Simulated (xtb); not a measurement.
Method: GFN2-xTB run with xtb.

```
xtb start.xyz --ohess tight --gfn 2 --chrg 0 --uhf 0 --iterations 400

# start.xyz
5

Ti     0.000000     0.000000     0.000000
Cl    -2.092462     0.638619    -1.293245
Cl     0.738913     1.961128     1.437603
F      1.535470    -0.497309    -1.351154
F     -0.414401    -1.655916     1.231591
```

Output:

```
[...]

   *** convergence criteria satisfied after 3 iterations ***

         #    Occupation            Energy/Eh            Energy/eV
      -------------------------------------------------------------
         1        2.0000           -1.1103195             -30.2133
       ...           ...                  ...                  ...
        10        2.0000           -0.5406657             -14.7123
        11        2.0000           -0.5076803             -13.8147
        12        2.0000           -0.4814371             -13.1006
        13        2.0000           -0.4809354             -13.0869
        14        2.0000           -0.4735587             -12.8862
        15        2.0000           -0.4673855             -12.7182
        16        2.0000           -0.4670351             -12.7087 (HOMO)
        17                         -0.3447652              -9.3815 (LUMO)
        18                         -0.3374378              -9.1822
        19                         -0.3106568              -8.4534
        20                         -0.2862084              -7.7881
        21                         -0.2860515              -7.7839
       ...                                ...                  ...
        35                          0.6762431              18.4015
      -------------------------------------------------------------
                  HL-Gap            0.1222698 Eh            3.3271 eV
             Fermi-level           -0.4059002 Eh          -11.0451 eV


         :::::::::::::::::::::::::::::::::::::::::::::::::::::
         ::                     SUMMARY                     ::
         :::::::::::::::::::::::::::::::::::::::::::::::::::::
         :: total energy             -20.487682713304 Eh    ::
         :: gradient norm              0.000120753944 Eh/a0 ::
         :: HOMO-LUMO gap              3.327131775911 eV    ::
         ::.................................................::
         :: SCC energy               -20.536150064133 Eh    ::
         :: -> isotropic ES            0.070605996627 Eh    ::
         :: -> anisotropic ES         -0.001500549288 Eh    ::
         :: -> anisotropic XC         -0.001219955454 Eh    ::
         :: -> dispersion             -0.003503149714 Eh    ::
         :: repulsion energy           0.048467350828 Eh    ::
         :: add. restraining           0.000000000000 Eh    ::
         :: total charge               0.000000000000 e     ::
         :::::::::::::::::::::::::::::::::::::::::::::::::::::

           -------------------------------------------------
          |                Numerical Hessian                |
           -------------------------------------------------
step length          :   0.00500
SCC accuracy         :   0.30000
Hessian scale factor :   1.00000
frozen atoms in %    :   0.00000    0
RMS gradient         :   0.00012
estimated CPU  time      0.00 min
estimated wall time      0.00 min

writing file <hessian>.

 projected vibrational frequencies (cm⁻¹)
eigval :       -0.00    -0.00     0.00     0.00     0.00     0.00
eigval :      137.73   154.87   156.54   161.01   164.78   393.04
eigval :      448.08   592.86   666.11
           -------------------------------------------------
          |                Property Printout                |
           -------------------------------------------------

    * Orbital Energies and Occupations

         #    Occupation            Energy/Eh            Energy/eV
      -------------------------------------------------------------
         1        2.0000           -1.1103195             -30.2133
       ...           ...                  ...                  ...
         4        2.0000           -0.8656016             -23.5542
         5        2.0000           -0.5720243             -15.5656
         6        2.0000           -0.5492854             -14.9468
         7        2.0000           -0.5490695             -14.9409
         8        2.0000           -0.5448868             -14.8271
         9        2.0000           -0.5421386             -14.7523
        10        2.0000           -0.5406656             -14.7123
        11        2.0000           -0.5076802             -13.8147
        12        2.0000           -0.4814370             -13.1006
        13        2.0000           -0.4809353             -13.0869
        14        2.0000           -0.4735587             -12.8862
        15        2.0000           -0.4673855             -12.7182
        16        2.0000           -0.4670350             -12.7087 (HOMO)
        17                         -0.3447652              -9.3815 (LUMO)
        18                         -0.3374378              -9.1821
        19                         -0.3106567              -8.4534
        20                         -0.2862084              -7.7881
        21                         -0.2860514              -7.7839
        22                         -0.0061700              -0.1679
        23                         -0.0046258              -0.1259
        24                         -0.0037787              -0.1028
        25                         -0.0036519              -0.0994
        26                         -0.0036116              -0.0983
        27                         -0.0014963              -0.0407
       ...                                ...                  ...
        35                          0.6762431              18.4015
      -------------------------------------------------------------
                  HL-Gap            0.1222699 Eh            3.3271 eV
             Fermi-level           -0.4059001 Eh          -11.0451 eV

     #   Z          covCN         q      C6AA      α(0)
     1  22 Ti       2.849     1.169   101.332    24.582
     2  17 Cl       0.763    -0.210   105.589    15.718
     3  17 Cl       0.763    -0.210   105.586    15.718
     4   9 F        0.664    -0.374    13.226     4.293
     5   9 F        0.664    -0.374    13.226     4.293

 Mol. C6AA /au·bohr⁶  :       1347.580093
 Mol. C8AA /au·bohr⁸  :      69300.271424
 Mol. α(0) /au        :         64.603934

Wiberg/Mayer (AO) data.
largest (>0.10) Wiberg bond orders for each atom

 ---------------------------------------------------------------------------
     #   Z sym  total        # sym  WBO       # sym  WBO       # sym  WBO
 ---------------------------------------------------------------------------
     1  22 Ti   4.466 --     3 Cl   1.246     2 Cl   1.246     4 F    0.987
                             5 F    0.987
     2  17 Cl   1.376 --     1 Ti   1.246
     3  17 Cl   1.377 --     1 Ti   1.246
     4   9 F    1.094 --     1 Ti   0.987
     5   9 F    1.094 --     1 Ti   0.987
 ---------------------------------------------------------------------------

Topologies differ in total number of bonds
Writing topology from bond orders to xtbtopo.mol

molecular dipole:
                 x           y           z       tot (Debye)
 q only:       -0.076       0.147       0.009
   full:        0.142      -0.271      -0.015       0.779
molecular quadrupole (traceless):
                xx          xy          yy          xz          yz          zz
 q only:        0.087      -0.248       0.296       1.021       0.579      -0.383
  q+dip:       -0.028      -0.286       0.324       0.352       0.227      -0.296
   full:       -0.074      -0.379       0.424       0.224       0.172      -0.350

           -------------------------------------------------
          |                Geometry Summary                 |
           -------------------------------------------------

      molecular mass/u    :      156.7694264
   center of mass at/Å    :       -0.1392885       0.2675495       0.0148627
  moments of inertia/u·Å² :        0.2054155E+03   0.2781827E+03   0.3204759E+03
rotational constants/cm⁻¹ :        0.8206601E-01   0.6059914E-01   0.5260186E-01

 * 4 selected distances

     #   Z          #   Z                                           value/Å
     1  22 Ti       2  17 Cl                                      2.1121476 (max)
     1  22 Ti       3  17 Cl                                      2.1117532
     1  22 Ti       4   9 F                                       1.6915484
     1  22 Ti       5   9 F                                       1.6915484 (min)

 * 2 distinct bonds (by element types)

   Z      Z             #   av. dist./Å        max./Å        min./Å
   9 F   22 Ti          2     1.6915484     1.6915484     1.6915484
  17 Cl  22 Ti          2     2.1119504     2.1121476     2.1117532

           -------------------------------------------------
          |               Frequency Printout                |
           -------------------------------------------------
 projected vibrational frequencies (cm⁻¹)
eigval :       -0.00    -0.00     0.00     0.00     0.00     0.00
eigval :      137.73   154.87   156.54   161.01   164.78   393.04
eigval :      448.08   592.86   666.11
 reduced masses (amu)
   1: 33.92   2: 32.14   3: 35.30   4: 33.32   5: 32.86   6: 26.38   7: 34.37   8: 23.82
   9: 25.60  10: 31.63  11: 28.16  12: 35.85  13: 41.58  14: 25.70  15: 29.68
 IR intensities (km·mol⁻¹)
   1:  0.03   2:  0.00   3:  0.06   4:  0.06   5:  0.01   6:  0.06   7:  2.19   8:  0.00
   9: 35.43  10: 16.16  11: 34.27  12: 15.30  13: 92.84  14: 92.71  15:104.45
Molecule has the following symmetry elements: (C2) 2*(sigma)
It seems to be the C2v point group
 Raman intensities (Ä⁴*amu⁻¹)
   1:  0.00   2:  0.00   3:  0.00   4:  0.00   5:  0.00   6:  0.00   7:  0.00   8:  0.00
   9:  0.00  10:  0.00  11:  0.00  12:  0.00  13:  0.00  14:  0.00  15:  0.00
 output can be read by thermo (or use thermo option).
 writing <g98.out> molden fake output.
 recommended (thermochemical) frequency scaling factor: 1.0
           -------------------------------------------------
          |             Thermodynamic Functions             |
           -------------------------------------------------

c2v symmetry found (for desy threshold:  0.10E+00) used in thermo

          ...................................................
          :                      SETUP                      :
          :.................................................:
          :  # frequencies                           9      :
          :  # imaginary freq.                       0      :
          :  linear?                             false      :
          :  only rotor calc.                    false      :
          :  symmetry                              c2v      :
          :  rotational number                       2      :
          :  scaling factor                  1.0000000      :
          :  rotor cutoff                   50.0000000 cm⁻¹ :
          :  imag. cutoff                  -20.0000000 cm⁻¹ :
          :.................................................:

    mode    ω/cm⁻¹     T·S(HO)/kcal·mol⁻¹    T·S(FR)/kcal·mol⁻¹   T·S(vib)
   ------------------------------------------------------------------------
       1    137.73    -0.84529 ( 98.29%)    -0.75624 (  1.71%)    -0.84377
       2    154.87    -0.77861 ( 98.93%)    -0.72150 (  1.07%)    -0.77799
       3    156.54    -0.77255 ( 98.97%)    -0.71833 (  1.03%)    -0.77199
       4    161.01    -0.75667 ( 99.08%)    -0.71000 (  0.92%)    -0.75624
       5    164.78    -0.74365 ( 99.16%)    -0.70315 (  0.84%)    -0.74331
   ------------------------------------------------------------------------

   temp. (K)  partition function   enthalpy   heat capacity  entropy
                                   cal/mol     cal/K/mol   cal/K/mol   J/K/mol
 298.15  VIB   36.6                 2539.530     14.226     15.660
         ROT  0.163E+06              888.752      2.981     26.837
         INT  0.598E+07             3428.282     17.207     42.497
         TR   0.190E+28             1481.254      4.968     41.040
         TOT                        4909.5359    22.1755    83.5361   349.5152

       T/K    H(0)-H(T)+PV         H(T)/Eh          T*S/Eh         G(T)/Eh
   ------------------------------------------------------------------------
    298.15    0.782384E-02    0.143737E-01    0.396907E-01   -0.253170E-01
   ------------------------------------------------------------------------

         :::::::::::::::::::::::::::::::::::::::::::::::::::::
         ::                  THERMODYNAMIC                  ::
         :::::::::::::::::::::::::::::::::::::::::::::::::::::
         :: total free energy         -20.512999762329 Eh   ::
         ::.................................................::
         :: total energy              -20.487682713305 Eh   ::
         :: zero point energy           0.006549822960 Eh   ::
         :: G(RRHO) w/o ZPVE           -0.031866871984 Eh   ::
         :: G(RRHO) contrib.           -0.025317049024 Eh   ::
         :::::::::::::::::::::::::::::::::::::::::::::::::::::

optimized geometry written to: xtbopt.xyz

           -------------------------------------------------
          | TOTAL ENERGY              -20.487682713305 Eh   |
          | TOTAL ENTHALPY            -20.473309046946 Eh   |
          | TOTAL FREE ENERGY         -20.512999762329 Eh   |
          | GRADIENT NORM               0.000120735840 Eh/α |
          | HOMO-LUMO GAP               3.327132533742 eV   |
           -------------------------------------------------

------------------------------------------------------------------------
```

Cost: around 0.5 core-seconds (rough).
